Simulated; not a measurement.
CH$_{3}$FInNS, SMILES `C=[N][In]([F])[SH]`. Total charge 0; spin multiplicity 1. In takes the def2 core potential.

Z-matrix (Å, degrees):
```
C
N 1 1.263
H 1 1.100 2 118.5
H 1 1.099 2 126.4 3 180.0
In 2 2.063 1 115.7 3 -180.0
S 5 2.354 2 133.9 1 180.0
F 5 1.962 2 111.3 1 -0.0
H 6 1.345 5 92.6 2 -0.0
```

Task: What are the harmonic wavenumbers in cm⁻¹ at PBE0-D4/def2-TZVP (finite differences of forces, unscaled)? (Estimate.)

Result: Computed: 62, 63, 112, 120, 242, 280, 363, 509, 517, 568, 697, 1127, 1207, 1503, 1711, 2706, 2985, 3049.

Task: Is this a minimum?

Result: Yes, all 18 modes are real.

Task: Give the ideal-gas thermochemistry at 298.15 K and 1 bar (rigid rotor, harmonic oscillator; point group Cs, symmetry number 1).

Result: Zero-point energy 106.6 kJ/mol; H(298) − E = 129.9 kJ/mol; entropy 382.7 J/(mol·K), of which translation 174.6, rotation 117.3, vibration 90.8; G(298) − E = 15.7 kJ/mol. Modes under 100 cm⁻¹ are hindered rotations or soft bends, so the harmonic entropy is rough.

Task: And at 400, 500, 600, 800 and 1000 K?

Result: 
| T (K) | H − E (kJ/mol) | S (J/mol/K) | G − E (kJ/mol) |
| --- | --- | --- | --- |
| 400 | 141.4 | 416.0 | -25.0 |
| 500 | 153.8 | 443.5 | -68.0 |
| 600 | 166.9 | 467.4 | -113.6 |
| 800 | 194.9 | 507.6 | -211.2 |
| 1000 | 224.8 | 541.0 | -316.2 |

Wall times of runs on this molecule (8 atoms): PBE0-D4/def2-TZVP relaxation, 56 s; PBE0-D4/def2-TZVP vibrational analysis, 2 min. They ran on 4 threads of Arm Neoverse V1. The hosts were shared, so the times are rough. The program was a development build.
